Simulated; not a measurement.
Ideal-gas functions of BFH4SSi, SMILES `B[SiH](F)S` at 500 K and 1 bar, from a frequency run at PBE0-D4/def2-TZVP.

Molar mass 93.99 g/mol, point group C1 (symmetry number 1), electronic degeneracy 1, moments of inertia 63.616, 158.583, 188.608 u Å². Harmonic wavenumbers (cm⁻¹, unscaled): 186, 193, 270, 412, 425, 586, 622, 672, 700, 831, 847, 905, 934, 1095, 2249, 2567, 2672, 2700.

Use S(trans) = R[1.5 ln M + 2.5 ln T − 1.1517]; rotational temperatures θ = 24.2544 K / I; S(rot) = R[ln(√π/σ · √(T³/θAθBθC)) + 1.5]; for each mode x = 1.438777 ν̃/T, S = R[x/(eˣ − 1) − ln(1 − e⁻ˣ)] and H = RT x/(eˣ − 1); 1 cm⁻¹ = 0.0119627 kJ/mol; R = 8.31446 J/(mol·K).

Problem. By hand: the entropy, in J/(mol·K).

Solution. Translation 176.3. Rotation: θ = 0.3813, 0.1529, 0.1286 K, giving 115.1. Vibration, mode by mode: 13.61, 13.31, 10.62, 7.37, 7.14, 4.89, 4.50, 4.02, 3.77, 2.80, 2.70, 2.37, 2.22, 1.54, 0.10, 0.04, 0.03, 0.03, in all 81.1. Electronic 0.0. Sum 372.5 J/(mol·K).

Problem. By hand: H − E and G − E in kJ/mol, counted from the electronic energy.

Solution. Zero-point energy ½ × 18866 × 0.0119627 = 112.8; thermal vibration 23.4; translation, rotation and pV give 4 RT = 16.6. H − E = 152.8 kJ/mol, and G − E = 152.8 − 500 × 372.5/1000 = -33.4 kJ/mol.

Vibration gives 22 % of the entropy. The sum counts one conformer and one mirror image; others add a mixing term.

Wall-clock times of runs on this molecule (8 atoms): PBE0-D4/def2-TZVP relaxation, 24 s; PBE0-D4/def2-TZVP vibrational analysis, 91 s. They ran on 2 threads of AMD EPYC 7B13. The hosts were shared, so the times are rough. The program was a development build.
